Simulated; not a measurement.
## Energy profile

The step: C₂H₇BO ([CH3][B]([CH3])[OH]) + BF₃ ([F][B]([F])[F]) → C₂H₆BF ([CH3][B]([CH3])[F]) + BHOF₂ ([OH][B]([F])[F]); dative contacts that become bonds: B1–F6, O2–B5; bonds broken: B1–O2, B5–F6 (atoms numbered as in the saddle structure below).

```
atom    x (Å)    y (Å)    z (Å)
  B1  -0.2999   0.0959  -0.3009
  O2   0.9498  -0.4585   0.9482
  C3   0.1171  -0.6127  -1.6359
  C4  -1.6818  -0.1481   0.4142
  B5   1.6312   0.7820   0.9862
  F6   0.1916   1.4370  -0.1713
  F7   1.5103   1.5379   2.0631
  F8   2.6528   0.9377   0.1754
  H9   0.4609  -0.6237   1.7618
 H10  -0.0670  -1.6888  -1.6057
 H11  -0.4828  -0.2075  -2.4580
 H12   1.1666  -0.4483  -1.8904
 H13  -2.4832   0.2408  -0.2234
 H14  -1.8930  -1.2113   0.5608
 H15  -1.7724   0.3674   1.3759
```

Electronic energies by CCSD(T) at an estimated basis limit (MP2 extrapolated from triple and quadruple zeta, plus CCSD(T) − MP2 in triple zeta), on PBE0-D4/def2-TZVP structures; C2H7B2F3O, closed shell; no counterpoise correction. Computed with an electronic-structure code (basis: def2-TZVPP and def2-QZVPP); correlated methods freeze the cores. Extrapolation: Hartree–Fock as exp(−7.88 √X), correlation as X^−2.97.

Question: Give the profile in kJ/mol, counted from the separated reactants. (Judge from chemistry; the value comes from the calculation.)

Answer: Computed:
```json
{"point": "separated: C2H7BO (linked as [CH3][B]([CH3])[OH]; B1, O2, C3, C4, H9, H10, H11, H12, H13, H14, H15; singlet) + BF3 (linked as [F][B]([F])[F]; B5, F6, F7, F8; singlet)", "kJ/mol": "0.0"}
{"point": "start structure", "kJ/mol": "-7.9"}
{"point": "saddle", "kJ/mol": "11.8"}
{"point": "end structure", "kJ/mol": "-16.2"}
{"point": "separated: C2H6BF (linked as [CH3][B]([CH3])[F]; B1, C3, C4, F6, H10, H11, H12, H13, H14, H15; singlet) + BHOF2 (linked as [OH][B]([F])[F]; O2, B5, F7, F8, H9; singlet)", "kJ/mol": "-1.9"}
```

No T1 diagnostic of these runs exceeds 0.013.

Ligand swaps between two centres remove the fluorinated layer in thermal atomic layer etching, and scramble precursors in the gas phase.

For scale, one of the runs: CCSD(T)/def2-TZVPP, 346 basis functions, launched by `dft run in.yaml --threads 4 --pin off --events-out ev --progress --plain --max-ram 41984MiB --backend cuda --devices 0, --max-vram 37GiB`. The run took 8.1 s on 4 CPU threads of an AMD EPYC 7R13 and a share of one NVIDIA H100 (shared host), with 0.88 GiB of host memory at its peak.
